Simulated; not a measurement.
CHGeN, SMILES `[C-]#[N+][GeH]` (charge 0, multiplicity 3).

Z-matrix (Å, degrees):
```
N
C 1 1.1770
Ge 1 1.8246 2 172.85
H 3 1.5474 1 113.97 2 -179.97
```
Charge 0, spin multiplicity 3.

Q: Give the CASSCF energy, the corrected energy and the weight of the reference (11 core orbitals frozen) for frozen-core fic-MRCISD+Q@CASSCF(2e,2o)/cc-pVTZ // PBE0-D3(BJ)/def2-TZVP run with an electronic-structure code.

A: 
- CASSCF energy = -2168.2572 Ha
- corrected energy = -2168.7474 Ha
- weight of the reference = 0.881
